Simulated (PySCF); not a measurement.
Species: C3H6SeSi.
SMILES with atom numbers: `[CH2:1]=[C:2]1[CH2:3][SiH2:4][Se:5]1` (hydrogens: H6, H7 on C1; H8, H9 on C3; H10, H11 on Si4)

A GFN2-xTB structure with every atom displaced at random (by about 0.01 Å) was refined with PBE0-D3(BJ)/def2-SVP geometry optimisation, gas phase in PySCF. Values at the start:

| coordinate | start |
| --- | --- |
| C1=C2 | 1.346 Å |
| C1–H6 | 1.069 Å |
| C1–H7 | 1.070 Å |
| C2–C3 | 1.522 Å |
| C2–Se5 | 1.930 Å |
| C3–Si4 | 1.867 Å |
| C3–H8 | 1.100 Å |
| C3–H9 | 1.072 Å |
| Si4–Se5 | 2.272 Å |
| Si4–H10 | 1.471 Å |
| C1–C2–C3 | 128.8° |
| C1–C2–Se5 | 125.3° |
| C2–C3–Si4 | 96.9° |
| C2–Se5–Si4 | 74.1° |
| C3–C2–Se5 | 105.8° |
| C3–Si4–Se5 | 83.2° |
| C1–C2–C3–Si4 | 179° |
| C1–C2–Se5–Si4 | -179° |
| C2–C3–Si4–Se5 | 0° |
| C3–Si4–Se5–C2 | 0° |

Question: How do these coordinates change at the PBE0-D3(BJ)/def2-SVP level?

Answer: 
```json
{"coordinate": "C3–H9", "PBE0-D3(BJ)/def2-SVP (Å or °)": "1.103", "change": "+0.031"}
{"coordinate": "C3–Si4", "PBE0-D3(BJ)/def2-SVP (Å or °)": "1.896", "change": "+0.029"}
{"coordinate": "C1–H6", "PBE0-D3(BJ)/def2-SVP (Å or °)": "1.094", "change": "+0.025"}
{"coordinate": "C1–H7", "PBE0-D3(BJ)/def2-SVP (Å or °)": "1.092", "change": "+0.022"}
{"coordinate": "Si4–H10", "PBE0-D3(BJ)/def2-SVP (Å or °)": "1.493", "change": "+0.022"}
{"coordinate": "Si4–Se5", "PBE0-D3(BJ)/def2-SVP (Å or °)": "2.290", "change": "+0.018"}
{"coordinate": "C1=C2", "PBE0-D3(BJ)/def2-SVP (Å or °)": "1.332", "change": "-0.014"}
{"coordinate": "C2–Se5", "PBE0-D3(BJ)/def2-SVP (Å or °)": "1.937", "change": "+0.007"}
{"coordinate": "C2–C3", "PBE0-D3(BJ)/def2-SVP (Å or °)": "1.517", "change": "-0.005"}
{"coordinate": "C3–H8", "PBE0-D3(BJ)/def2-SVP (Å or °)": "1.101", "change": "+0.001"}
{"coordinate": "C3–Si4–Se5", "PBE0-D3(BJ)/def2-SVP (Å or °)": "82.5", "change": "-0.7"}
{"coordinate": "C1–C2–C3", "PBE0-D3(BJ)/def2-SVP (Å or °)": "128.3", "change": "-0.5"}
{"coordinate": "C3–C2–Se5", "PBE0-D3(BJ)/def2-SVP (Å or °)": "106.3", "change": "+0.5"}
{"coordinate": "C2–C3–Si4", "PBE0-D3(BJ)/def2-SVP (Å or °)": "96.4", "change": "-0.5"}
{"coordinate": "C2–Se5–Si4", "PBE0-D3(BJ)/def2-SVP (Å or °)": "73.9", "change": "-0.2"}
{"coordinate": "C1–C2–Se5", "PBE0-D3(BJ)/def2-SVP (Å or °)": "125.4", "change": "+0.1"}
{"coordinate": "C1–C2–C3–Si4", "PBE0-D3(BJ)/def2-SVP (Å or °)": "-170", "change": "+11"}
{"coordinate": "C1–C2–Se5–Si4", "PBE0-D3(BJ)/def2-SVP (Å or °)": "171", "change": "-10"}
{"coordinate": "C2–C3–Si4–Se5", "PBE0-D3(BJ)/def2-SVP (Å or °)": "-7", "change": "-7"}
{"coordinate": "C3–Si4–Se5–C2", "PBE0-D3(BJ)/def2-SVP (Å or °)": "6", "change": "+6"}
```

The energy falls by 0.083 eV over 10 energy and gradient evaluations, the largest force component goes from 0.0340 to 1.2e-04 Eh/bohr, and the atoms move by 0.151 Å rms after alignment. The bond that changes most is C3–H9 (sp3 carbon bound to silicon to methylene hydrogen), which lengthens by 0.031 Å. Bonds longer at the end by more than 0.005 Å: 7 of 11; shorter: 1. Among the dihedrals that turn most is C1–C2–C3–H9, from 58° to 74°. Rotational constants go from 3163, 2847, 1540 to 3110, 2835, 1530 MHz.

The run used 122 basis functions and 64 SCF cycles in all. On one thread, Arm Neoverse V1 (aarch64), no GPU, shared host with 64 logical CPUs at a one-minute load of 37, this took 65 s wall and 0.51 GiB of memory at its peak.

PBE0-D3(BJ)/def2-SVP frequencies: not computed here. One conformer, not necessarily the lowest.
